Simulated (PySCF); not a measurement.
C2H6Mg, charge -1, doublet, at a GFN2-xTB geometry (such geometries of metal compounds can be far from the true shape) (a state made from the parent by changing its charge; the spin is typed, not shown lowest).

Input for PySCF:
```python
from pyscf import gto, scf, dft, solvent

mol = gto.Mole()
mol.atom = '''
    Mg    0.00211931   -0.01949695   -0.00098003
    C     1.74695470    0.27314699   -1.43757597
    H     2.52799728   -0.50820480   -1.36262751
    H     2.29075889    1.22704339   -1.29420422
    H     1.45494491    0.27531077   -2.50569386
    C    -1.74931075   -0.25147212    1.43866547
    H    -2.34550126   -1.17069720    1.27823628
    H    -2.48643464    0.57310768    1.38469012
    H    -1.45306062   -0.29264558    2.50482251
'''
mol.basis = '6-31+g*'
mol.charge = -1
mol.spin = 1
mol.verbose = 4
mol.build()

mf = dft.UKS(mol)
mf.xc = 'pbe0'
mf = mf.PCM()
mf.with_solvent.method = 'IEF-PCM'
mf.with_solvent.eps = 32.613
mf.with_solvent.lebedev_order = 11
mf.kernel()
```

Q: What is the computed HOMO energy (PBE0/6-31+G*, IEF-PCM(methanol) run with PySCF)?

A: -1.66 eV

Q: Estimate the Mulliken (on the basis functions themselves) charges in atom order that PBE0/6-31+G*, IEF-PCM(methanol) returns for this input.

A: Mg1 -0.18, C2 -0.95, H3 0.18, H4 0.18, H5 0.18, C6 -0.95, H7 0.18, H8 0.18, H9 0.18

Q: Estimate the total energy that PBE0/6-31+G*, IEF-PCM(methanol) returns for this input.

A: -279.695252 Ha

Q: Predict the nuclear repulsion energy from PBE0/6-31+G*, IEF-PCM(methanol).

A: 74.2977 Eh

These values belong to the state on which the SCF converged, which isn't shown to be the lowest.
